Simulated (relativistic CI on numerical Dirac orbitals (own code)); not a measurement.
## Electric-dipole transitions in Pa XXIV

These numbers are calculated, not measured: Dirac-Coulomb-Breit CI, orbitals from a KLI potential per configuration, model QED, unscaled Slater integrals (own radial code, finite nucleus).

CI space (outside the closed core [Kr] 4d10 4f14): 5s2.5p6, 5s2.5p5.5d, 5s.5p6.5d, 5s2.5p5.5f, 5s.5p6.5f, 5s2.5p5.5g, 5s2.5p5.6s, 5s.5p6.5g, 5s2.5p5.6p, 5p6.5d2, 5p5.5d3, 5p5.5d2.5f, 5p5.5d2.5g, 5p5.5d2.6s. Double excitations out of closed p, d and f shells are left out; levels of such configurations are missing from the list, as are those of other unlisted configurations, and high levels can miss mixing partners. These lack a partner that the ground configuration has and come out too high: 5s2.5p5.6p.

| λ vac (Å) | Lower | Upper | A (s⁻¹) | log gf | S velocity/length |
| --- | --- | --- | --- | --- | --- |
| 73.427 | 5s2.5p6 1S_0 [1] | 5s2.5p5.5d 1P°_1 [13] | 1.90e+12 | 0.66 | 0.72 |
| 85.972 | 5s2.5p5.5d 3P°_0 [2] | 5s2.5p5.5f 3D_1 [24] | 5.25e+11 | 0.24 | 0.76 |
| 87.594 | 5s2.5p5.5d 3P°_1 [3] | 5s2.5p5.5f 3D_1 [24] | 7.02e+11 | 0.38 | 0.78 |
| 88.404 | 5s2.5p5.5d 3P°_1 [3] | 5s2.5p5.5f 3F_2 [23] | 3.54e+11 | 0.32 | 0.81 |
| 89.600 | 5s2.5p5.5d 3F°_3 [4] | 5s2.5p5.5f 3F_2 [23] | 3.43e+11 | 0.32 | 0.88 |
| 90.120 | 5s2.5p5.5d 3D°_2 [5] | 5s2.5p5.5f 3F_2 [23] | 4.46e+11 | 0.43 | 0.81 |
| 90.195 | 5s2.5p5.5d 1D°_2 [7] | 5s.5p6.5d 1D_2 [27] | 4.34e+11 | 0.42 | 0.81 |
| 90.803 | 5s2.5p5.5d 3F°_4 [6] | 5s.5p6.5d 3D_3 [26] | 3.70e+11 | 0.51 | 0.93 |
| 91.869 | 5s2.5p5.5d 1D°_2 [7] | 5s.5p6.5d 3D_3 [26] | 3.84e+11 | 0.53 | 0.78 |
| 92.153 | 5s2.5p5.5d 3F°_2 [10] | 5s2.5p5.5f 3G_3 [35] | 6.18e+11 | 0.74 | 0.95 |
| 92.167 | 5s2.5p5.5d 3D°_2 [5] | 5s2.5p5.5f 1F_3 [21] | 3.90e+11 | 0.54 | 0.94 |
| 92.747 | 5s2.5p5.5f 3G_5 [20] | 5s.5p6.5f 3F°_4 [54] | 4.38e+11 | 0.71 | 0.85 |
| 93.003 | 5s2.5p5.5d 3F°_3 [4] | 5s2.5p5.5f 3G_4 [18] | 5.98e+11 | 0.84 | 0.98 |
| 94.131 | 5s2.5p5.5d 3D°_3 [8] | 5s.5p6.5d 3D_3 [26] | 3.31e+11 | 0.49 | 0.84 |
| 97.000 | 5s2.5p5.5f 3D_1 [24] | 5s.5p6.5f 3F°_2 [53] | 8.65e+11 | 0.79 | 0.89 |
| 97.713 | 5s2.5p5.5d 3P°_2 [11] | 5s2.5p5.5f 3D_3 [38] | 6.33e+11 | 0.80 | 0.84 |
| 98.406 | 5s2.5p5.5d 3F°_4 [6] | 5s2.5p5.5f 3G_5 [20] | 5.62e+11 | 0.95 | 0.98 |
| 98.830 | 5s2.5p5.5d 3F°_3 [12] | 5s2.5p5.5f 3G_4 [37] | 5.62e+11 | 0.87 | 0.95 |
| 99.197 | 5s2.5p5.5d 3D°_3 [8] | 5s2.5p5.5f 3F_4 [22] | 5.13e+11 | 0.83 | 0.93 |
| 100.42 | 5s.5p6.5d 1D_2 [27] | 5s.5p6.5f 1F°_3 [55] | 7.71e+11 | 0.91 | 0.90 |
| 100.69 | 5s.5p6.5d 3D_3 [26] | 5s.5p6.5f 3F°_4 [54] | 6.22e+11 | 0.93 | 0.90 |
| 102.61 | 5s2.5p6 1S_0 [1] | 5s2.5p5.5d 1P°_1 [9] | 6.06e+11 | 0.46 | 0.65 |
| 113.11 | 5s2.5p5.5f 3D_3 [16] | 5s2.5p5.5g 3F°_4 [45] | 2.99e+11 | 0.71 | 0.91 |
| 114.60 | 5s2.5p5.5f 3G_3 [35] | 5s2.5p5.5g 3H°_4 [56] | 4.27e+11 | 0.88 | 1.03 |
| 115.34 | 5s2.5p5.5f 3G_4 [18] | 5s2.5p5.5g 3H°_5 [46] | 4.17e+11 | 0.96 | 1.06 |
| 115.39 | 5s2.5p5.5f 1F_3 [21] | 5s2.5p5.5g 1G°_4 [47] | 3.89e+11 | 0.84 | 1.01 |
| 117.02 | 5s2.5p5.5f 3D_3 [38] | 5s2.5p5.5g 3F°_4 [58] | 4.83e+11 | 0.95 | 0.92 |
| 117.13 | 5s2.5p5.5f 3G_5 [20] | 5s2.5p5.5g 3H°_6 [44] | 4.18e+11 | 1.05 | 1.06 |
| 117.33 | 5s2.5p5.5f 3G_4 [37] | 5s2.5p5.5g 3H°_5 [57] | 4.20e+11 | 0.98 | 1.02 |
| 117.81 | 5s2.5p5.5f 3F_4 [22] | 5s2.5p5.5g 3G°_5 [48] | 3.96e+11 | 0.96 | 1.01 |

Terms are leading LS components. Brackets give the number of a level in order of energy, since labels repeat. The list gives strong lines, with weight on those to low levels, among the lowest 200 of 1262 levels, so that lines to higher ones, which can be the strongest, are missing. Levels whose partners in the same complex of configurations lie outside the list can be far off, and so can their lines. Rates are taken at the computed energies, electric ones in the length gauge. A velocity-to-length ratio far from 1 marks an uncertain rate.

At this charge energies of transitions that change n are usually good to better than 1 %, and those within a shell (Δn = 0) to a few per cent.

LS names give the leading component of a level, which can be under half, so a name can repeat, a term be missing and a line seem to break the LS rules.

The run behind this took 2.3 s of wall time on one thread of Arm Neoverse N1. The host was shared with other jobs, which can slow a run.
